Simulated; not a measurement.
Born–Oppenheimer molecular dynamics of BBrFH3 (6 atoms, charge 0, multiplicity 1). It starts at the highest image of a converged band, a first-order saddle point between two minima.

The calculation used RKS B3LYP-D4/def2-SVP.

* ensemble: NVE (velocity Verlet)
* time step: 0.5 fs
* steps asked: 200
* starting velocities drawn for: 100 K
* seed: 6012

First frame:

```xyz
6
Properties=species:S:1:pos:R:3
B 0.010 -0.185 0.031
F 0.006 0.150 1.534
H 1.065 0.086 -0.465
H -1.062 0.017 -0.457
Br 0.082 -2.331 0.598
H 0.044 -1.021 1.681
```

**Question.** What does the run give?

**Answer.** All steps were run.

```json
{"steps done": "200", "time covered": "100 fs", "mean temperature over the second half": "411 K", "spread of the potential energy over the second half": "5.9 meV per atom", "mean potential energy of the second half above the start": "-26.8 meV per atom"}
```

The conserved energy stayed within 0.043 meV per atom of its start (net change 0.031 meV per atom), so the integration is sound. The kinetic energy rose, since the run started high on the potential surface and went downhill. It ends in pieces (BBrH2 + FH), so much of that is their flight and rotation, not heat. A run of 0.1 ps of so small a system gives no equilibrium averages. The orbitals stay closed-shell, which can raise the energy where a bond breaks towards radicals; this wasn't checked here.

**Question.** What happens to the structure?

**Answer.** Between its relaxed ends the band would form B1–Br5, F2–H6 and break B1–F2, Br5–H6. These pairs go: B1–Br5 2.22 → 1.86 Å, F2–H6 1.18 → 0.91 Å, B1–F2 1.54 → 2.74 Å, Br5–H6 1.70 → 2.80 Å. In the last frame they stand as after the step (other bonds may differ from the relaxed reactants and products). It ends as BBrH2 + FH. Pairs count as bonded within 1.25 times the sum of covalent radii (0.12 Å more for H–H). Another seed would give other details.

**Question.** How do temperature and energy run in time?

**Answer.** 
| time (fs) | T (K) | potential energy less start (eV) | conserved less start (meV/atom) |
| --- | --- | --- | --- |
| 0 | 100 | 0.000 | 0.00 |
| 5 | 34 | 0.034 | 0.02 |
| 10 | 44 | 0.029 | 0.02 |
| 15 | 54 | 0.024 | 0.02 |
| 20 | 114 | -0.007 | 0.02 |
| 25 | 219 | -0.062 | 0.01 |
| 30 | 250 | -0.077 | 0.03 |
| 35 | 316 | -0.111 | 0.03 |
| 40 | 469 | -0.191 | 0.02 |
| 45 | 530 | -0.223 | 0.01 |
| 50 | 433 | -0.172 | 0.00 |
| 55 | 355 | -0.132 | 0.00 |
| 60 | 440 | -0.176 | -0.01 |
| 65 | 542 | -0.228 | -0.01 |
| 70 | 497 | -0.205 | 0.03 |
| 75 | 367 | -0.138 | 0.04 |
| 80 | 312 | -0.109 | 0.01 |
| 85 | 354 | -0.132 | -0.02 |
| 90 | 420 | -0.165 | -0.01 |
| 95 | 442 | -0.177 | 0.02 |
| 100 | 346 | -0.127 | 0.03 |

Run time: 3 min on 1 thread of AMD EPYC 9R45 96-Core Processor (Zen 5), with other jobs on the host, peak memory 0.19 GiB.
